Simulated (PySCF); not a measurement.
Screening by computed properties: pick the candidate that meets the target.

Each SMILES stands for a single optimised conformer of the isolated species (atoms past krypton carry core potentials, spin–orbit coupling is left out). Electronic properties by PySCF.

The conformers computed, where there is a choice (atom-mapped SMILES and torsion angles):
- `[CH2:1]=[C:2]=[CH:3][C:4]([CH3:5])([CH3:6])[F:7]`: C2–C3–C4–C5 13°

The conformers of `COC[C@H]1BCCC1` aren't listed.

(1) Wanted: static isotropic polarisability above 80 au (wB97X-D/def2-SVPD) and HOMO–LUMO gap below 10 eV (wB97X-D/def2-SVPD), at PBE0-D3(BJ)/def2-SVP geometries. Which candidate meets both?
A. `[NH2][Sn]([NH2])([NH2])[NH2]`
B. `COC[C@H]1BCCC1`
C. `C=C=CC(C)(C)F`
D. `C=[CH][Al]([CH]=C)[CH]=C`

## Answers

(1) D. Computed values:
```csv
species,static isotropic polarisability,HOMO–LUMO gap
[NH2][Sn]([NH2])([NH2])[NH2],72.5 au,10.22 eV
C=C=CC(C)(C)F,77.0 au,11.34 eV
COC[C@H]1BCCC1,88.4 au,10.66 eV
C=[CH][Al]([CH]=C)[CH]=C,98.7 au,9.76 eV
```

Cost: 4 timed runs behind this (TDDFT wB97X-D/def2-SVPD; inputs of 13 to 21 atoms) took 59 s to 14 min of wall time each, on one thread of various Arm Neoverse processors. The hosts were shared, so the times are rough.
